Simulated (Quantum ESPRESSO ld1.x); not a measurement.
Results of a calculation; reference values are marked as such.
The aim is neutral fermium in [Rn] 5f12 7s2. This ld1.x (Quantum ESPRESSO 7.5) run was made with `OMP_NUM_THREADS=1 ld1.x < ld1.in > ld1.out`. Can the result be used? Name any fault.

```
 &input
    zed=100.0,
    iswitch=1,
    rel=0,
    dft='PBESOL',
    config='[Rn] 5f12 7s2',
    beta=2.0,
    prefix='ld1',
    max_out_wfc=37,
    file_charge='ld1.rho',
 /
```

Output (excerpt):

```
     Program LD1 v.7.5 starts

     Message from routine scf:
     warning: convergence not achieved
     --------------------------- All-electron run ----------------------------

     atomic number is100.00
     dft =PBESOL   lsd =0 sic =0 latt =0  beta=2.00 tr2=1.0E-14
     Exchange-correlation= PBESOL
                           (   1   4  10   8   0   0   0)
     mesh =2027 r(mesh) =  99.76624 a.u. xmin = -7.00 dx = 0.00800
     1 Ry =  13.60569312 eV

     n l     nl                  e(Ry)          e(Ha)          e(eV)
     1 0     1S 1( 2.00)*********************************************
     2 0     2S 1( 2.00)*********************************************
     2 1     2P 1( 6.00)*********************************************
     3 0     3S 1( 2.00)*********************************************
     3 1     3P 1( 6.00)*********************************************
     4 0     4S 1( 2.00)*********************************************
     4 1     4P 1( 6.00)*********************************************
     3 2     3D 1(10.00)*********************************************
     5 0     5S 1( 2.00)*********************************************
     5 1     5P 1( 6.00)*********************************************
     4 2     4D 1(10.00)*********************************************
     6 0     6S 1( 2.00)*********************************************
     5 2     5D 1(10.00)*********************************************
     4 3     4F 1(14.00)*********************************************
     6 1     6P 1( 6.00)*********************************************
     5 3     5F 1(12.00)*********************************************
     7 0     7S 1( 2.00)*********************************************

     final scf error:      NaN reached in 201 iterations

     Etot =            NaN Ry,            NaN Ha,            NaN eV

     Ekin =            NaN Ry,            NaN Ha,            NaN eV
     Encl =            NaN Ry,            NaN Ha,            NaN eV
     Eh   =            NaN Ry,            NaN Ha,            NaN eV
     Exc  =            NaN Ry,            NaN Ha,            NaN eV
```

Answer. No (not converged). The line at issue: beta=2.0. The potential oscillates and the cycle does not converge; the default beta = 0.2 does. The sound input gives -31281.935 hartree.

Of two timed runs behind this (1 unconverged or failed), the shorter lasted 1.8 s of wall time and the longer 2.2 s, on one thread of Intel Xeon at 2.6 GHz. The hosts were shared, so the times are rough.
